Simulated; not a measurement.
Input:

Input:
```yaml
crystal:
  periodic: [false, false, false]
  atoms:
    - {symbol: C, position_ang: [1.24889928, 0.11989250, 0.43704499]}
    - {symbol: C, position_ang: [0.09848013, 0.00945395, 0.03446254]}
    - {symbol: C, position_ang: [-1.16217014, -0.11156663, -0.40669463]}
    - {symbol: H, position_ang: [2.25840526, 0.21680359, 0.79031569]}
    - {symbol: H, position_ang: [-1.65635077, 0.71686991, -0.91200534]}
    - {symbol: H, position_ang: [-1.71331014, -1.04035242, -0.26718776]}
basis:
  gaussian:
    orbitals: aug-cc-pVDZ
total_charge: 1
magnetization: {spin_polarized: false}
correlation: {method: ccsd_t, electrons: outside_noble_gas}
output: {forces: true}
```

Question: Which total energy does the run end on?

Answer: -115.36809 Eh (CCSD(T)/aug-cc-pVDZ). The basis has 96 functions. The run takes about 24 core-seconds (a rough figure).
